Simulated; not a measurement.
Cu(CO)I (CuCIO), relaxed as a singlet with RKS PBE0-D4/def2-SVP, starting from the GFN2-xTB geometry. Force threshold 0.02 eV/Å.

In the def2 sets I takes a core potential; there is no spin–orbit coupling.

Start:

Cartesian coordinates in Å:
```
Cu -0.408 0.060 -0.402
C 0.862 -0.074 0.852
O 1.667 -0.194 1.646
I -2.120 0.208 -2.096
```

```csv
step,energy (eV),largest force component (eV/Å),SCF passes
1,-55809.1479,1.412,29
2,-55809.1590,0.365,36
3,-55809.1642,0.037,36
4,-55809.1644,0.022,28
5,-55809.1647,0.005,36
```

Force components are those of the run's own axes.

End:

```xyz
4

Cu   -0.4250    0.0496   -0.4198
C     0.8725   -0.0898    0.8625
O     1.6735   -0.1773    1.6534
I    -2.1211    0.2175   -2.0961
```

By distances, no bond broke or formed. The bond that changes most is Cu1–C2, from 1.79 to 1.83 Å (atoms count from 1).

No frequencies were taken in this run, so the end may be a saddle point.

It took 9 s on 4 threads of AMD EPYC 7B13 on a shared host.
